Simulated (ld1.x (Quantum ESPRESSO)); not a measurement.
# PBE PAW dataset for erbium (Er), fully relativistic all-electron reference.

ld1.x (Quantum ESPRESSO) 7.5 input, shortened:

```
&input
   title='Er', zed=68., rel=2, dft='PBE', iswitch=3,
   config='[Xe] 4f11 5d1 6s2 6p0', rel_dist='average'
 /
 &inputp
   pseudotype=3, lpaw=.true., tm=.true., lloc=-2, rcloc=2.15,
   nlcc=.true., new_core_ps=.true.,
   which_augfun='PSQ', rmatch_augfun_nc=.true.
 /
6
5S  1  0   2.00   0.00  1.60  1.95  0.0
6S  2  0   2.00   0.00  1.60  1.95  0.0
5P  2  1   6.00   0.00  1.90  2.25  0.0
6P  3  1   0.00   0.00  1.90  2.25  0.0
5D  3  2   1.00   0.00  2.25  2.70  0.0
5D  3  2   0.00   4.55  2.25  2.70  0.0
 &test
   configts(1)='5s2 5p6 5d1 6s2 6p0'
 /
```

Open shells are filled in proportion to 2j + 1 (rel_dist='average').

All-electron outer shells of the reference configuration (PBE, scalar-relativistic, ld1.x):

```csv
shell,level (eV),outermost node (bohr),outermost maximum (bohr)
4d,-172.63,0.25,0.51
5s,-56.02,0.60,1.10
5p,-29.76,0.65,1.26
4f,-9.48,–,0.51
6s,-4.41,1.49,3.22
5d,-2.09,0.73,1.88
6p,-1.33,1.81,4.40
```

(1) Does the generator finish with these settings?

## Answers

(1) No. ld1.x (Quantum ESPRESSO) 7.5 stopped with "new_paw_hamiltonian: negative rho": the spherical valence density built from the smooth waves and the augmentation charge turned negative at some radius.

The run behind this lasted 0.27 s of wall time on one thread (processor not recorded).
